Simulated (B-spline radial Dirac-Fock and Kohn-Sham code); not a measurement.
The computed values come from a radial finite-basis atomic code: relaxed Dirac-Fock hole states (ΔSCF) with Breit and QED corrections and a finite nucleus. No correlation.

Q: Identify the element and charge state from the binding energies below (tabulated ground configuration; the least bound level is included).

```csv
level,binding energy (eV)
K,138995.6
L1,30030.5
L2,29131.9
M4,8315.2
M5,8064.7
N1,5110.0
"N2,3",4639.5
```

A: Cf⁶⁴⁺: Z = 98 with 34 electrons, [Ar] 3d10 4s2 4p4. The hydrogen-like estimate √(E/Ry) = 101.1 for the K level lies 3.1 above Z (screening lowers it, relativity raises it); the outermost level, at 4639.5 eV, fixes the charge.

Q: Identify the element and charge state from the binding energies below (tabulated ground configuration; the least bound level is included).

```csv
level,binding energy (eV)
1s,93102.1
3p1/2,3857.2
4s,1002.7
4d3/2,506.9
4d5/2,481.2
5d3/2,41.12
6p,8.58
```

A: Po: Z = 84 with 84 electrons, [Xe] 4f14 5d10 6s2 6p4. The hydrogen-like estimate √(E/Ry) = 82.7 for the K level lies 1.3 below Z (screening lowers it, relativity raises it); the outermost level, at 8.58 eV, fixes the charge.

Q: Identify the element and charge state from the binding energies below (tabulated ground configuration; the least bound level is included).

| level | binding energy (eV) |
| --- | --- |
| 1s | 101997.1 |
| 2s | 23467.6 |
| 2p3/2 | 20191.1 |
| 3s | 9406.3 |
| 3p | 8714.3 |

A: At⁷⁰⁺: Z = 85 with 15 electrons, [Ne] 3s2 3p3. The hydrogen-like estimate √(E/Ry) = 86.6 for the K level lies 1.6 above Z (screening lowers it, relativity raises it); the outermost level, at 8714.3 eV, fixes the charge.

Q: Identify the element and charge state from the binding energies below (tabulated ground configuration; the least bound level is included).

```csv
level,binding energy (eV)
L1,21904.1
M1,6139.5
M3,4946.1
M5,4212.1
N1,2131.0
N4,1486.0
"O2,3",857.2
```

A: Pa²⁸⁺: Z = 91 with 63 electrons, [Kr] 4d10 4f14 5s2 5p1.

Q: An atom or ion in its tabulated ground configuration has these computed binding energies (the last is its least bound level). Which is it?

| level | binding energy (eV) |
| --- | --- |
| K | 38614.7 |
| L1 | 8205.7 |
| L2 | 7873.1 |
| L3 | 7514.0 |
| M1 | 3227.6 |
| M2,3 | 3063.0 |

A: Cs⁴¹⁺: Z = 55 with 14 electrons, [Ne] 3s2 3p2. The hydrogen-like estimate √(E/Ry) = 53.3 for the K level lies 1.7 below Z (screening lowers it, relativity raises it); the outermost level, at 3063.0 eV, fixes the charge.
